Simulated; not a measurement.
A correction line for BHLYP-D4/def2-TZVPP: atomisation enthalpy at 298 K

The atomisation enthalpy at 298 K in kJ/mol of 7 fluorocarbon molecules: x at BHLYP-D4/def2-TZVPP, y from tabulated heats of molecules and atoms (Active Thermochemical Tables, CRC Handbook of Chemistry and Physics). Shapes, held fixed at every level: PBE0-D4/def2-TZVP. Computed values hold a harmonic thermal term (PBE0-D4/def2-TZVP) and the atoms' spin-orbit lowering. Programs: an electronic-structure code.

| molecule | x (kJ/mol) | y (kJ/mol) |
| --- | --- | --- |
| CF4 (tetrafluoromethane) | 1805 | 1968 |
| C2HF3 (trifluoroethylene) | 2230 | 2378 |
| C2H2F2 (vinylidene fluoride) | 2256 | 2361 |
| C2H4F2 (1,1-difluoroethane) | 2852 | 2965 |
| C2H3F3 (1,1,1-trifluoroethane) | 2927 | ? |
| C3H3F3 (3,3,3-trifluoropropene) | 3486 | 3657 |
| C4F8 (octafluorocyclobutane) | 4672 | 5045 |

Question: Fit y = c + s·x to the known rows and predict y for C2H3F3.

Answer: 
1. Means of the 6 rows: x = 2883.50, y = 3062.3.
2. Σ(Δx)² = 5546712, Σ(Δx·Δy) = 5974889, so the slope is 5974889/5546712 = 1.0772.
3. Intercept: 3062.3 − (1.0772) × 2883.50 = -43.8. The largest residual of the fit is 67.
4. C2H3F3: -43.8 + 1.0772 × 2927 = 3109 kJ/mol.

The tabulated heats give 3070 kJ/mol, so the prediction is off by +39 kJ/mol, within the largest residual. Uncorrected, BHLYP-D4/def2-TZVPP misses C2H3F3 by -143 kJ/mol, and the other rows by 179 on average. With references in doubt, neither the misses nor the line can be laid on the level alone. Left out in turn, the other rows are missed by 89 kJ/mol on average. The heats of C2H3F3 (1,1,1-trifluoroethane), C3H3F3 (3,3,3-trifluoropropene), C4F8 (octafluorocyclobutane) come from older tables and can be uncertain by 10 kJ/mol or more. The tabulated values of C2HF3, C2H2F2 are in doubt (older tables, estimates, or at odds with other calculations) and kept here.

Wall time of the runs with 5 to 12 atoms in the input: BHLYP-D4/def2-TZVPP single point (7 runs), 1.5 to 10 s each on 2 to 4 threads, plus one NVIDIA H100 GPU for one of the runs; PBE0-D4/def2-TZVP vibrational analysis (7 runs), 22 s to 1.7 min each on 2 to 4 threads, plus one NVIDIA H100 GPU for one of the runs. They ran on 2 to 4 threads of AMD EPYC 7R13 or Arm Neoverse V1 (where recorded), plus one NVIDIA H100 GPU for 2 of the runs. The times give a sense of scale, and aren't a controlled comparison. Some hosts and some GPUs were shared with other jobs. The program was a development build.
